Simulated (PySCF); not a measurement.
**HAt⁺: from constants to spectrum**

UHF-CCSD(T) constants of HAt⁺, ²Π (doublet), unpaired electrons π ↑ (PySCF, scalar-relativistic core potentials, basis sets H cc-pVDZ, At cc-pVDZ-PP with ECP60; masses 1.0078 and 209.9871 u):

| Quantity | Value |
| --- | --- |
| ωe | 2079.9 cm⁻¹ |
| ωexe | 38.2 cm⁻¹ |
| Be | 5.6745 cm⁻¹ |
| αe | 0.153 cm⁻¹ |

**Question.** What force constant and bond length do these constants imply?

**Answer.** Reduced mass μred = 1.0030 u; k = 5.8918×10⁻⁷·μred·ωe² (u, cm⁻¹, mdyn/Å) = 2.56 mdyn/Å; Re = √(16.8576/(μred·Be)) (u, cm⁻¹, Å) = 1.721 Å.

**Question.** Estimate the centrifugal constant D from the Kratzer relation and find the Dunham coefficient a1.

**Answer.** D = 4Be³/ωe² = 0.000169 cm⁻¹; a1 = −1 − αeωe/(6Be²) = -2.65.

Correlated steps freeze 4 core orbitals. Spin–orbit coupling is left out, which matters for elements this heavy, above all for dissociation energies. The state is the lowest determinant that a PBE0 search found; another state may lie lower at other levels.
